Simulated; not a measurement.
Species: neutral scandium. Configuration: [Ar] 4s2 5s1 (not the ground configuration). All-electron calculation, scalar-relativistic Kohn-Sham, PW91, spin-unpolarised, spherical densities, point nucleus. Program: a radial shooting solver on a logarithmic mesh with Libxc functionals.

Unscreened Slater integrals over Kohn-Sham orbitals (eV).

integral,value
"F0(5s,5s)",2.7495
"F0(5s,4s)",3.4482
"G0(5s,4s)",0.15824
"F0(5s,3p)",3.6563
"G1(5s,3p)",0.071057
"F0(5s,3s)",3.6640
"G0(5s,3s)",0.050109
"F0(4s,4s)",7.6896
"F0(4s,3p)",9.7982
"G1(4s,3p)",0.68479
"F0(4s,3s)",9.8670
"G0(4s,3s)",0.47765
"F0(3p,3p)",21.524
"F2(3p,3p)",10.828
"F0(3p,3s)",22.265
"G1(3p,3s)",14.813
"F0(3s,3s)",23.093

The run behind this took 0.12 s of wall time on one thread (processor not recorded).
